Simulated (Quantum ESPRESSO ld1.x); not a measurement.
The numbers below are computed, except where a source is named.
All-electron atom: U51+ in [Kr] 4d5. Code: ld1.x of Quantum ESPRESSO 7.5. Model: scalar-relativistic Kohn-Sham, LDA (Slater exchange, Perdew-Zunger correlation), spin-polarised, spherical densities, point nucleus; open shells are filled with parallel spins first. Some entries of the table are withheld. Estimate them.

| orbital | occ. | eigenvalue (Ry) | <r^2> (bohr^2) |
|---|---|---|---|
| 1s up | 1 | -8719.72 | 0.0002615 |
| 1s down | 1 | -8719.69 | 0.0002615 |
| 2s up | 1 | -1786.61 | 0.003905 |
| 2s down | 1 | -1786.08 | 0.003905 |
| 2p up | 3 | -1516.43 | 0.003494 |
| 2p down | 3 | -1515.96 | 0.003493 |
| 3s up | 1 | -589.207 | 0.02457 |
| 3s down | 1 | -588.841 | 0.02454 |
| 3p up | 3 | -513.770 | 0.02615 |
| 3p down | 3 | -513.376 | 0.02612 |
| 3d up | 5 | (1) | 0.02157 |
| 3d down | 5 | (2) | 0.02156 |
| 4s up | 1 | (3) | 0.09882 |
| 4s down | 1 | (4) | 0.09889 |
| 4p up | 3 | -241.328 | 0.1095 |
| 4p down | 3 | -240.135 | 0.1097 |
| 4d up | 5 | (5) | 0.1094 |
| 4d down | 0 | (6) | 0.1096 |

Answer. 
(1) 3d up eigenvalue (Ry): -450.186
(2) 3d down eigenvalue (Ry): -449.688
(3) 4s up eigenvalue (Ry): -268.757
(4) 4s down eigenvalue (Ry): -267.541
(5) 4d up eigenvalue (Ry): -216.168
(6) 4d down eigenvalue (Ry): -214.968

The run behind this took 0.77 s on one thread (processor not recorded).
